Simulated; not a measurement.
Born–Oppenheimer molecular dynamics of CH10BNSi2 (15 atoms, charge 0, multiplicity 1). It starts from a relaxed structure.

Level of theory: UKS PBE-D4/STO-3G.

| Item | Value |
| --- | --- |
| ensemble | NVT, Langevin thermostat |
| time step | 0.25 fs |
| steps asked | 150 |
| set temperature | 2000 K |
| friction | 0.001 /fs |
| seed | 693057 |

Frames 1.25 fs apart, positions in Å.

Velocities at 22.5 fs (Å/ps):

```
C -8.51 0.84 -12.80
Si 12.01 3.52 -0.45
Si -0.21 5.14 2.62
B -1.95 -4.44 -10.53
N -7.94 -9.60 8.88
H -8.23 2.65 -1.92
H -18.11 4.14 6.06
H -23.90 -21.61 -25.68
H -1.45 -23.50 6.50
H -6.97 50.79 39.36
H 55.67 -19.01 -11.24
H -66.06 -34.08 -10.84
H 19.46 11.39 -12.72
H -8.02 1.79 99.41
H -5.92 -38.20 69.54
```

```xyz
15
Properties=species:S:1:pos:R:3 time_fs=22.5 energy_less_start_eV=1.290 T=1237
C -1.847 -0.076 -1.061
Si 0.123 -0.013 -0.579
Si 0.433 -2.033 0.350
B 0.166 1.379 0.828
N 1.480 1.881 0.898
H -2.237 -1.151 -1.258
H -2.223 0.166 -0.103
H -2.372 0.598 -1.839
H 0.827 0.260 -1.803
H -0.757 -2.997 0.399
H 0.964 -1.752 1.645
H 1.458 -2.809 -0.287
H -0.601 1.660 1.679
H 1.592 2.650 1.597
H 2.386 1.682 0.351
15
Properties=species:S:1:pos:R:3 time_fs=23.8 energy_less_start_eV=1.349 T=1183
C -1.857 -0.076 -1.077
Si 0.137 -0.009 -0.580
Si 0.433 -2.026 0.353
B 0.165 1.373 0.815
N 1.470 1.870 0.910
H -2.241 -1.138 -1.260
H -2.256 0.177 -0.086
H -2.392 0.567 -1.863
H 0.831 0.234 -1.798
H -0.758 -2.928 0.448
H 1.034 -1.776 1.637
H 1.383 -2.852 -0.303
H -0.578 1.673 1.659
H 1.587 2.649 1.715
H 2.374 1.635 0.441
15
Properties=species:S:1:pos:R:3 time_fs=25.0 energy_less_start_eV=1.516 T=1131
C -1.868 -0.076 -1.094
Si 0.148 -0.005 -0.582
Si 0.433 -2.020 0.356
B 0.166 1.366 0.800
N 1.458 1.862 0.927
H -2.232 -1.108 -1.261
H -2.300 0.195 -0.069
H -2.392 0.529 -1.875
H 0.851 0.210 -1.800
H -0.752 -2.849 0.498
H 1.101 -1.804 1.641
H 1.320 -2.898 -0.325
H -0.565 1.687 1.637
H 1.592 2.623 1.809
H 2.361 1.584 0.526
15
Properties=species:S:1:pos:R:3 time_fs=26.2 energy_less_start_eV=1.569 T=1116
C -1.878 -0.077 -1.109
Si 0.156 -0.002 -0.583
Si 0.433 -2.014 0.358
B 0.171 1.358 0.784
N 1.444 1.859 0.950
H -2.217 -1.081 -1.265
H -2.343 0.213 -0.070
H -2.374 0.493 -1.882
H 0.883 0.191 -1.812
H -0.752 -2.764 0.552
H 1.161 -1.839 1.645
H 1.262 -2.948 -0.356
H -0.563 1.706 1.615
H 1.605 2.564 1.860
H 2.359 1.532 0.600
15
Properties=species:S:1:pos:R:3 time_fs=27.5 energy_less_start_eV=1.438 T=1203
C -1.885 -0.077 -1.120
Si 0.161 0.001 -0.585
Si 0.435 -2.007 0.362
B 0.178 1.349 0.768
N 1.431 1.858 0.978
H -2.201 -1.076 -1.271
H -2.381 0.225 -0.103
H -2.351 0.472 -1.898
H 0.923 0.170 -1.825
H -0.769 -2.679 0.613
H 1.211 -1.872 1.644
H 1.208 -2.998 -0.395
H -0.575 1.723 1.593
H 1.622 2.474 1.867
H 2.366 1.477 0.663
15
Properties=species:S:1:pos:R:3 time_fs=28.8 energy_less_start_eV=1.364 T=1237
C -1.891 -0.075 -1.126
Si 0.164 0.003 -0.587
Si 0.439 -2.000 0.365
B 0.188 1.339 0.753
N 1.420 1.859 1.008
H -2.191 -1.103 -1.276
H -2.409 0.231 -0.163
H -2.331 0.472 -1.931
H 0.966 0.149 -1.833
H -0.806 -2.600 0.679
H 1.248 -1.899 1.629
H 1.155 -3.043 -0.434
H -0.596 1.737 1.564
H 1.638 2.374 1.851
H 2.368 1.425 0.717
15
Properties=species:S:1:pos:R:3 time_fs=30.0 energy_less_start_eV=1.557 T=1149
C -1.894 -0.073 -1.129
Si 0.165 0.005 -0.591
Si 0.444 -1.993 0.369
B 0.197 1.329 0.741
N 1.411 1.860 1.038
H -2.178 -1.146 -1.286
H -2.428 0.235 -0.239
H -2.311 0.490 -1.984
H 1.009 0.130 -1.828
H -0.855 -2.523 0.751
H 1.273 -1.927 1.604
H 1.098 -3.075 -0.471
H -0.620 1.745 1.524
H 1.655 2.293 1.861
H 2.356 1.382 0.764
15
Properties=species:S:1:pos:R:3 time_fs=31.2 energy_less_start_eV=1.556 T=1156
C -1.894 -0.073 -1.131
Si 0.165 0.007 -0.596
Si 0.449 -1.987 0.373
B 0.204 1.320 0.732
N 1.405 1.856 1.064
H -2.161 -1.182 -1.298
H -2.451 0.244 -0.304
H -2.281 0.513 -2.034
H 1.048 0.114 -1.812
H -0.907 -2.448 0.827
H 1.290 -1.959 1.571
H 1.032 -3.094 -0.499
H -0.647 1.744 1.468
H 1.677 2.255 1.936
H 2.323 1.352 0.803
15
Properties=species:S:1:pos:R:3 time_fs=32.5 energy_less_start_eV=1.502 T=1187
C -1.892 -0.076 -1.137
Si 0.162 0.007 -0.603
Si 0.453 -1.982 0.377
B 0.210 1.312 0.725
N 1.403 1.849 1.088
H -2.136 -1.199 -1.306
H -2.497 0.263 -0.339
H -2.236 0.529 -2.068
H 1.079 0.102 -1.783
H -0.940 -2.373 0.900
H 1.308 -1.988 1.532
H 0.958 -3.100 -0.517
H -0.674 1.733 1.399
H 1.693 2.248 2.052
H 2.277 1.335 0.833
15
Properties=species:S:1:pos:R:3 time_fs=33.8 energy_less_start_eV=1.561 T=1149
C -1.886 -0.082 -1.146
Si 0.157 0.008 -0.612
Si 0.457 -1.977 0.380
B 0.213 1.306 0.721
N 1.406 1.842 1.114
H -2.108 -1.189 -1.309
H -2.554 0.291 -0.350
H -2.177 0.526 -2.085
H 1.100 0.093 -1.749
H -0.948 -2.296 0.965
H 1.331 -2.020 1.496
H 0.877 -3.090 -0.524
H -0.705 1.716 1.323
H 1.693 2.245 2.156
H 2.238 1.318 0.851
15
Properties=species:S:1:pos:R:3 time_fs=35.0 energy_less_start_eV=1.504 T=1185
C -1.877 -0.088 -1.158
Si 0.151 0.007 -0.624
Si 0.460 -1.974 0.384
B 0.215 1.302 0.718
N 1.411 1.836 1.144
H -2.079 -1.157 -1.311
H -2.607 0.317 -0.353
H -2.109 0.509 -2.083
H 1.114 0.089 -1.717
H -0.929 -2.217 1.020
H 1.366 -2.048 1.473
H 0.791 -3.070 -0.524
H -0.744 1.699 1.244
H 1.673 2.231 2.212
H 2.227 1.292 0.857
15
Properties=species:S:1:pos:R:3 time_fs=36.2 energy_less_start_eV=1.341 T=1251
C -1.865 -0.093 -1.168
Si 0.143 0.006 -0.636
Si 0.461 -1.971 0.387
B 0.216 1.299 0.717
N 1.416 1.831 1.180
H -2.056 -1.125 -1.319
H -2.635 0.332 -0.368
H -2.036 0.483 -2.074
H 1.125 0.084 -1.693
H -0.882 -2.140 1.063
H 1.412 -2.076 1.460
H 0.705 -3.051 -0.524
H -0.790 1.686 1.168
H 1.635 2.203 2.215
H 2.240 1.261 0.854
```

Of the whole run (38 fs, mean temperature of the second half 1198 K): The mean temperature of the second half is 40 % below the set value. A run of 0.037 ps of so small a system gives no equilibrium averages. Limits of this set-up: minimal basis.

The run took 6.2 min on 1 thread of Intel(R) Xeon(R) 6975P-C (Granite Rapids) (shared host), peak memory 0.15 GiB.
